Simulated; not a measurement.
Isolated molecules relaxed with PBE0-D4/def2-TZVP; ΔE leaves out vibrations. CCSD(T)/CBS is the MP2 limit (def2-TZVPP, def2-QZVPP) plus CCSD(T) − MP2 in def2-TZVPP, frozen cores. This one scheme is used for every species. Each species was taken in one conformer, which may not be the lowest.

`BOC[SiH2]Cl` → `BOC` + `[SiH]Cl`  (silylene formation by 1,1-elimination)

| species | CCSD(T)/CBS(def2) energy (Eh) |
| --- | --- |
| `BOC[SiH2]Cl` | -890.55497 |
| `BOC` | -141.04597 |
| `[SiH]Cl` | -749.43948 |

Question: Work out ΔE.

Answer: ΔE = (-141.04597) + (-749.43948) − (-890.55497) = 0.06952 Eh = +43.6 kcal/mol.

Largest T1 diagnostic among the species: 0.014.

The D4 term adds +3.5 kcal/mol with B3LYP and +2.0 kcal/mol with PBE0; it sums over pairs of atoms, weighted by their polarisabilities, and B3LYP, whose exchange is more repulsive, gets the larger term. In def2-TZVPP, CCSD(T) changes the Hartree–Fock value by +2.5 kcal/mol (the triples alone add +0.6 kcal/mol) and MP2 changes it by +6.6 kcal/mol.

B3LYP here is the variant with VWN-RPA as its local correlation; programs differ in this.

Wall times of runs on species here (3 to 11 atoms): PBE0-D4/def2-TZVPP single point (3 runs), 0.91 to 2.6 s each; PBE0-D4/def2-TZVP vibrational analysis (2 runs), 11 to 28 s each. They ran on 2 to 4 threads of Arm Neoverse V1 or Arm Neoverse V2 (where recorded). Some hosts were shared with other jobs. The program was a development build.
